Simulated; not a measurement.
The numbers below are computed, except where a source is named.
Xe I, 54 electrons, occupied as [Xe].

Level of theory: Dirac Kohn-Sham, PBE, spin-unpolarised, spherical densities, point nucleus (a radial shooting solver on a logarithmic mesh with Libxc functionals).

Energy parts (hartree):
part                        energy
total                  -7450.27001
kinetic                 7915.55470
electron-nucleus      -18116.42464
Hartree                 2937.81592
exchange-correlation    -187.21599

Orbitals (lengths in bohr, moments of r in powers of bohr; <r^-3> diverges for s and p1/2):
| orbital | occ. | eigenvalue (hartree) | <r^2> | <r^4> | <1/r> | <r^-3> |
|---|---|---|---|---|---|---|
| 1s1/2 | 2 | -1262.237 | 0.0009636 | 2.434e-06 | 58.12 | - |
| 2s1/2 | 2 | -196.3703 | 0.01543 | 0.0004111 | 13.59 | - |
| 2p1/2 | 2 | -184.4828 | 0.01139 | 0.0002618 | 13.57 | - |
| 2p3/2 | 4 | -172.5527 | 0.01267 | 0.0003164 | 12.47 | 5569 |
| 3s1/2 | 2 | -40.16637 | 0.1072 | 0.01748 | 4.859 | - |
| 3p1/2 | 2 | -35.22747 | 0.1020 | 0.01659 | 4.770 | - |
| 3p3/2 | 4 | -32.96151 | 0.1099 | 0.01919 | 4.499 | 1082 |
| 3d3/2 | 4 | -24.27524 | 0.09196 | 0.01543 | 4.355 | 174.0 |
| 3d5/2 | 6 | -23.79640 | 0.09426 | 0.01615 | 4.285 | 160.4 |
| 4s1/2 | 2 | -7.24849 | 0.5803 | 0.4944 | 1.967 | - |
| 4p1/2 | 2 | -5.50046 | 0.6338 | 0.6090 | 1.858 | - |
| 4p3/2 | 4 | -5.04872 | 0.6818 | 0.7055 | 1.770 | 216.1 |
| 4d3/2 | 4 | -2.22295 | 0.8855 | 1.330 | 1.526 | 27.09 |
| 4d5/2 | 6 | -2.15002 | 0.9079 | 1.400 | 1.504 | 24.73 |
| 5s1/2 | 2 | -0.72453 | 3.930 | 23.86 | 0.7049 | - |
| 5p1/2 | 2 | -0.33390 | 5.753 | 55.81 | 0.5839 | - |
| 5p3/2 | 4 | -0.28865 | 6.400 | 69.84 | 0.5516 | 21.21 |

The highest occupied level is 5p3/2 at -7.855 eV. The density falls to 0.001 e/bohr^3 at r = 4.41 bohr. For comparison, the ionisation energy in NIST's Atomic Spectra Database is 12.130 eV (measured). In exact Kohn-Sham theory the highest level is minus the ionisation energy, but local and semilocal functionals leave it too shallow, through self-interaction and a potential that decays too fast; potentials with the right tail come closer.

The run behind this needed 0.18 s of wall time on one thread (processor not recorded).
